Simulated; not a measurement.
Final energies of PdH in kcal/mol relative to the state "doublet", each level at its own relaxed geometry (unnamed code in def2-TZVP with def2 ECPs; no orbitals frozen; the program runs unrestricted). An optimiser finds the nearest stationary point, so a lower structure may exist.

The multiplicity alone is fixed; the levels may sit in different spatial states of the open shells.

CCSD(T) started from a stationary point reached with PBE0/def2-TZVP with def2 ECPs, and so inherits that basin.

The structure taken as zero, at CCSD(T)/def2-TZVP with def2 ECPs:

```xyz
2

Pd    -0.0001    -0.0164    -0.7610
H      0.0001     0.0164     0.7610
```
Charge 0, spin multiplicity 2.

```
state          ends at CCSD(T) as   PBE  r2SCAN  B3LYP (VWN5)  PBE0  CCSD(T)
-------  ------------------------  ----  ------  ------------  ----  -------
quartet  bonds of the start (C∞v)  74.7    66.8          71.8  70.2      [?]
doublet  bonds of the start (C∞v)   0.0     0.0           0.0   0.0      0.0
```

Q: Estimate the withheld CCSD(T) energies.

A: 
- quartet, CCSD(T): 64.6

Frozen orbitals beyond the core potentials: 0. Spin–orbit coupling is left out, which matters for heavy atoms.
